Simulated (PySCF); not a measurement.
## C3H12AsGa: core ionisation energies

Ga(AsMe3)H3, C3H12AsGa.
Geometry (PBE0-D3(BJ)/def2-SVP, Å), atoms numbered from 1 in this order:
```
atom  x, y, z in Å
Ga1    0.0235    0.0107   -2.5832
As2   -0.0091   -0.0031   -0.0375
C3     0.7155    1.5797    0.8186
C4    -1.7454   -0.1666    0.8133
C5     0.9966   -1.4245    0.8178
H6     0.6708    1.4944    1.9138
H7     0.1390    2.4558    0.4910
H8     1.7590    1.7111    0.4999
H9    -2.3779    0.6755    0.4996
H10   -2.2186   -1.1008    0.4801
H11   -1.6494   -0.1696    1.9086
H12    0.6010   -2.3935    0.4835
H13    2.0479   -1.3519    0.5072
H14    0.9275   -1.3537    1.9129
H15    1.5937    0.0029   -2.7878
H16   -0.7444    1.3725   -2.8292
H17   -0.7582   -1.3394   -2.8484
```

The calculation used PySCF, delta-SCF UKS SCAN, pcX-2 on the ionised atom, pcseg-1 elsewhere, spin-free X2C. Binding energies are ΔSCF values: E(core-ionised, relaxed orbitals) − E(ground state) at a fixed geometry, referred to the vacuum level.

Question: Give the core binding energies atom by atom.

Answer: 
| atom(s) | bonded to | level | binding energy (eV) | count |
| --- | --- | --- | --- | --- |
| C3/C4/C5 | 3 H and As | C 1s | 290.88 | 3 |

Question: Which photon energy gives electrons from C 1s of C3/C4/C5 a kinetic energy of 200 eV, and what is their de Broglie wavelength?

Answer: hν = 290.88 + 200 = 490.88 eV, recoil neglected; λ = 12.264 Å/√(E/eV) = 0.87 Å.

Question: Which photon wavelength matches the C 1s of C3/C4/C5 threshold?

Answer: λ = hc/E = 12398.42 eV Å / 290.88 eV = 42.624 Å.

Atoms equivalent by their bonding share one computed value, that of the first of them. No level of arsenic or gallium is listed. Geometry: PBE0-D3(BJ)/def2-SVP; no solvent, vibrations or thermal averaging.

Time and hardware: the PySCF run behind this (17 atoms in its input) needed 44 s (wall time) on one thread of Intel Xeon at 2.5 GHz, with a peak memory of 0.45 GiB. The host was shared with other jobs, which can slow a run.
